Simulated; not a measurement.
A set of 12 reactions (redistribution), with CCSD(T)/CBS values in kJ/mol:

```json
{"reaction": "`CC[SiH](F)[AlH2]` + `CBCF` → `CC[SiH](C)F` + `FC[BH][AlH2]`", "ΔE": "-4.9"}
{"reaction": "`[CH3][W](=[NH])(=[NH])[OH]` + `[OH][Cd][Cl]` → `[CH3][W](=[NH])(=[NH])[Cl]` + `[OH][Cd][OH]`", "ΔE": "76.4"}
{"reaction": "`[SiH3][CH2][GaH2]` + `BS[CH2][GeH3]` → `[SiH3]S[CH2][GeH3]` + `B[CH2][GaH2]`", "ΔE": "24.5"}
{"reaction": "`[CH3][In]([CH3])[OH]` + `C=[C](N)[AlH2]` → `[CH3][In]([CH3])[NH2]` + `C=[C](O)[AlH2]`", "ΔE": "45.5"}
{"reaction": "`CO[SiH2]S[SiH2]O` + `COB(F)OC` → `CO[SiH2]S[SiH2]OC` + `COB(O)F`", "ΔE": "16.1"}
{"reaction": "`BC(F)[SiH2][SiH3]` + `B[SiH](N)F` → `B[SiH2][SiH3]` + `B[C@@H](F)[Si@@H](N)F`", "ΔE": "-25.3"}
{"reaction": "`[OH][Ta]([OH])([OH])([F])[F]` + `OC(O)(F)O[SiH3]` → `[OH][Ta]([OH])([F])([F])[F]` + `OC(O)(O)O[SiH3]`", "ΔE": "-27.4"}
{"reaction": "`[CH3][GeH]([OH])[F]` + `[CH3][AlH][S][SiH3]` → `[OH][GeH]([F])[S][SiH3]` + `[CH3][AlH][CH3]`", "ΔE": "78.1"}
{"reaction": "`[F][Hf]([F])([Cl])[Br]` + `[CH3][Ga]([F])[F]` → `[CH3][Hf]([F])([F])[Cl]` + `[F][Ga]([F])[Br]`", "ΔE": "94.2"}
{"reaction": "`BC(F)[SiH2][SiH3]` + `C=C(F)[SiH3]` → `C=C([SiH3])[SiH2][SiH3]` + `BC(F)F`", "ΔE": "-15.5"}
{"reaction": "`O[SiH](O)F` + `N[SiH2][SiH](O)F` → `N[Si](O)(O)F` + `O[SiH](F)[SiH3]`", "ΔE": "-36.1"}
{"reaction": "`[NH2][Sn][O][SiH3]` + `[OH][Mg][Br]` → `[NH2][Sn][Br]` + `[OH][Mg][O][SiH3]`", "ΔE": "-13.8"}
```

Isolated molecules relaxed with PBE0-D4/def2-TZVP; ΔE leaves out vibrations. CBS: MP2 limit from def2 TZ/QZ plus the TZ coupled-cluster correction, frozen cores. This one scheme is used for every species. DFT in def2-TZVPP. B3LYP here is the variant with VWN-RPA as its local correlation; programs differ in this. Elements past krypton have def2 core potentials. For Br, Cd, Ga, Ge, Hf, In, Mg, Sn, Ta, W outer-core shells are correlated without core-valence functions, which leaves a few kJ/mol of doubt a bond. Scalar relativity is left out up to krypton. One conformer a species, not always the lowest. Close contacts that the SMILES don't draw, and that count in the energies: Al···F 2.14 Å in `FC[BH][AlH2]`.

Question: Give the mean, mean absolute and largest difference (level minus CCSD(T)/CBS, kJ/mol) for: PBE-D4, r2SCAN-D4, PBE0-D4, ωB97X-V, B2PLYP, B3LYP, HF/def2-TZVPP, MP2/def2-TZVPP, SCS-MP2/def2-TZVPP, CCSD(T)/def2-TZVPP, HF/def2-QZVPP, MP2/def2-QZVPP, HF/CBS(def2), MP2/CBS(def2). (An estimate is asked.)

Answer: The calculation gave: 
```
             level  mean  mean absolute  largest
            PBE-D4   2.0            5.7     20.3
         r2SCAN-D4   0.8            3.4     14.8
           PBE0-D4   1.3            3.4     10.2
           ωB97X-V   0.7            3.2     10.3
            B2PLYP   0.2            2.1      5.3
             B3LYP   1.2            3.9     11.0
     HF/def2-TZVPP  -0.3           10.3     34.7
    MP2/def2-TZVPP  -1.7            2.9    -18.4
SCS-MP2/def2-TZVPP  -1.8            2.9    -12.8
CCSD(T)/def2-TZVPP  -0.6            2.0     -5.0
     HF/def2-QZVPP  -0.7           10.0     32.8
    MP2/def2-QZVPP  -1.4            3.1    -18.0
      HF/CBS(def2)  -0.7            9.9     32.5
     MP2/CBS(def2)  -1.1            3.5    -16.5
```

The largest T1 diagnostic in the set is 0.020, for `[CH3][W](=[NH])(=[NH])[OH]` (customary mark 0.02).

CCSD(T)/CBS is a level of theory with its own doubt, and the functionals carry their triple-zeta basis error, so these figures describe this set and don't rank the functionals.

Wall times of runs on species here (4 to 17 atoms): PBE-D4/def2-TZVPP single point (47 runs), 0.5 to 5.5 s each on 2 to 4 threads, plus one NVIDIA H100 GPU for 3 of the runs; r2SCAN-D4/def2-TZVPP single point (47 runs), 0.9 to 18 s each on 2 to 4 threads, plus one NVIDIA H100 GPU for 3 of the runs; wB97X-V/def2-TZVPP single point (47 runs), 1.2 to 13 s each on 2 to 4 threads, plus one NVIDIA H100 GPU for 3 of the runs; MP2/def2-QZVPP single point (45 runs), 1.9 to 41 s each on 2 to 4 threads, plus one NVIDIA H100 GPU for 5 of the runs; PBE0-D4/def2-TZVP relaxation (47 runs), 8 s to 7.6 min each on 2 to 4 threads, plus one NVIDIA H100 GPU for 5 of the runs; PBE0-D4/def2-TZVP vibrational analysis (35 runs), 11 s to 5 min each on 2 to 4 threads, plus one NVIDIA H100 GPU for one of the runs. They ran on various AMD EPYC, Arm Neoverse and Intel Xeon processors (where recorded). Some hosts and some GPUs were shared with other jobs. The program was a development build.
